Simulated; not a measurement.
Start from `BCC(F)Br` and change one atom or group to get `O[SiH2]C(F)Br`.

PBE0-D4/def2-TZVP geometries, multiplicity 1. Each molecule was computed in one conformer, which needn't be the lowest.

Scalar relativity is left out up to krypton. Spin–orbit coupling is left out; it splits and shifts lone-pair levels of the heavy atoms by tenths of an eV.

```tsv
property	`BCC(F)Br`
size of the dipole moment (B3LYP/def2-TZVPP) / D	2.06
HOMO–LUMO gap (ωB97M-V/def2-TZVPP) / eV	10.54
HOMO energy (PBE0/def2-TZVPP) / eV	-8.13
LUMO energy (PBE0/def2-TZVPP) / eV	-1.81
HOMO–LUMO gap (B3LYP/def2-TZVPP) / eV	5.82
HOMO–LUMO gap (PBE0/def2-TZVPP) / eV	6.32
```

**Question.** What does the change do to each property? (Estimate.)

**Answer.** Computed: 
```tsv
property	`O[SiH2]C(F)Br`	shift
size of the dipole moment (B3LYP/def2-TZVPP) / D	1.49	-0.57
HOMO–LUMO gap (ωB97M-V/def2-TZVPP) / eV	11.52	0.98
HOMO energy (PBE0/def2-TZVPP) / eV	-7.94	0.19
LUMO energy (PBE0/def2-TZVPP) / eV	-0.54	1.27
HOMO–LUMO gap (B3LYP/def2-TZVPP) / eV	6.92	1.10
HOMO–LUMO gap (PBE0/def2-TZVPP) / eV	7.40	1.08
```

With PBE0 the HOMO rises by 0.19 eV and the LUMO rises by 1.27 eV, so the gap widens by about 1.08 eV. PBE moves the HOMO by 0.19 eV and ωB97M-V by 0.22 eV. Dipoles are sizes alone; their direction can turn.

B3LYP here is the variant with VWN-RPA as its local correlation; programs differ in this.

Positive LUMOs are unbound, so they and the gaps depend on the basis.

Wall-clock times of runs on species here (9 to 10 atoms): PBE0-D4/def2-TZVPP single point (2 runs), 2.7 to 3.6 s each; wB97M-V/def2-TZVPP single point (2 runs), 11 to 13 s each; PBE0-D4/def2-TZVP relaxation (2 runs), 37 to 47 s each. They ran on 4 threads of Arm Neoverse V1 or Arm Neoverse V2. The hosts were shared, so the times are rough. The program was a development build.
